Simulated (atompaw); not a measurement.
## Building the PAW (atompaw) potential for iron (Fe) (PBEsol, scalar-relativistic).

Fe (Z = 26), PAW, made with atompaw 4.2.0.5 (PBEsol, scalar-relativistic). Core [Ne], reference 3s2 3p6 3d6 4s1 4p0 (charge +1). Waves: 3s (bound): rc 0.90 bohr; 4s (bound): rc 1.85 bohr; 3p (bound): rc 1.25 bohr; 4p (bound, empty): rc 1.85 bohr; 3d (bound): rc 1.85 bohr; 3d channel at -0.6 Ry: rc 1.85 bohr. Local part: troulliermartins scheme with l = 3 at 1 Ry, radius 1.60 bohr. Core correction: smooth core density matched at 1.20 bohr. Augmentation charge: besselshape compensation charge, radius 1.75 bohr; PAW radius 1.85 bohr; waves and projectors: custom polynom2 7 10 vanderbiltortho.

All-electron outer shells of the reference configuration (PBEsol, scalar-relativistic, ld1.x):

```csv
shell,level (eV),outermost node (bohr),outermost maximum (bohr)
2p,-706.41,–,0.18
3s,-102.30,0.33,0.70
3p,-68.47,0.30,0.72
3d,-15.98,–,0.71
4s,-12.33,1.00,2.29
4p,-7.29,1.09,2.83
```

Estimate the cutoffs (Ry, on a coarse ladder) from which the occupation-weighted sum of valence levels, in a spherical-Bessel basis at the reference potential, stays within 10 and 1 mRy of its value at 400 Ry.

230 Ry and over 300 Ry.

Does the potential have ghost states?

No extra level below or beside the all-electron valence levels (s, p, d, f tested).

Is the overlap operator S = 1 + Σ q|β⟩⟨β| positive definite (Bessel basis up to 400 Ry)?

Yes: its lowest eigenvalue is 0.55 (s channel).

Which valence shell sets the plane-wave cutoff?

3p: its level needs 300 Ry to come within 1 mRy, against 55 Ry for 3s.

Run time: the atompaw run behind this took 2.9 s (wall time) on one thread (processor not recorded).
